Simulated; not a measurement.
Saddle point of CH9Cl3OSi2, singlet (CH₆Cl₂Si₂ ([CH3][Si]([SiH3])([Cl])[Cl]) + HCl + H₂O → CH₃Cl₃Si ([CH3][Si]([Cl])([Cl])[Cl]) + SiH₄ + H₂O; bonds formed: Si1–Cl7, Si2–H8, H6–O9; bonds broken: Si1–Si2, H6–Cl7, H8–O9), PBE0-D4/def2-TZVP structure:

Si1  (0.069, -0.767, -0.499)
Si2  (-0.610, 0.564, 1.536)
Cl3  (-0.429, -2.326, 0.927)
Cl4  (1.938, -1.459, -1.018)
C5  (-1.290, -1.117, -1.720)
H6  (1.962, 1.428, -0.201)
Cl7  (0.431, 1.337, -1.517)
H8  (1.097, 0.494, 0.850)
O9  (2.193, 1.130, 0.727)
H10  (-0.397, 2.041, 1.626)
H11  (-0.426, -0.050, 2.869)
H12  (-1.973, 0.349, 0.990)
H13  (-2.189, -0.566, -1.434)
H14  (-0.986, -0.787, -2.713)
H15  (-1.515, -2.183, -1.715)
H16  (2.124, 1.912, 1.291)
(Å)

Energies are electronic, without zero-point energy. Barriers and step energies count from the start structure reached by relaxing down the imaginary mode; all methods use the PBE0-D4 structures, on which another method's saddle can fall below an end. Computed with an electronic-structure code (basis: def2-TZVPP, with def2-QZVPP for the basis limit); correlated methods freeze the cores. B3LYP uses VWN-RPA correlation. Extrapolation: Hartree–Fock as exp(−7.88 √X), correlation as X^−2.97.

| method | barrier (eV) | step energy (eV) |
| --- | --- | --- |
| SPW92 | ? | -0.311 |
| PBE-D4 | 1.635 | -0.503 |
| BLYP-D4 | 1.935 | -0.623 |
| r2SCAN-D4 | 1.752 | -0.683 |
| B97M-V | 1.959 | -0.750 |
| PBE0-D4 | 1.858 | -0.593 |
| B3LYP-D4 | 2.112 | -0.678 |
| r2SCAN0-D4 | ? | -0.717 |
| BHLYP-D4 | 2.384 | -0.771 |
| CAM-B3LYP-D4 | 2.222 | -0.708 |
| wB97X-V | 2.129 | -0.733 |
| wB97M-V | 1.984 | -0.791 |
| B2PLYP | 2.218 | -0.760 |
| PBE-QIDH | 2.014 | -0.719 |
| RPA on PBE | 2.185 | -0.788 |
| HF | ? | -1.057 |
| MP2 | 2.020 | -0.810 |
| CCSD | 2.394 | -0.793 |
| CCSD(T) | 2.190 | -0.750 |

(1) Fill in the withheld barriers. (Judge from chemistry; the value comes from the calculation.)

The T1 diagnostic stays at or below 0.011.

## Answers

(1) The calculation gives: r2SCAN0-D4 1.925; HF 3.243; SPW92 1.171 eV. Each is the energy of the saddle less that of the start structure, by the same method.

For comparison, the barrier by CCSD(T) at an estimated basis limit (MP2 extrapolated from triple and quadruple zeta, plus CCSD(T) − MP2 in triple zeta) is 2.087 eV.

Labels in which every atom is bracketed show which atoms are joined, not bond orders.

For scale, one of the runs: CCSD(T)/def2-TZVPP, 398 basis functions, launched by `dft run in.yaml --threads 4 --pin off --events-out ev --progress --plain --max-ram 66560MiB --backend cuda --devices 0, --max-vram 37GiB`. The run took 19 s on 4 CPU threads of an AMD EPYC 7R13 and a share of one NVIDIA H100 (shared host), with 1.7 GiB of host memory at its peak.
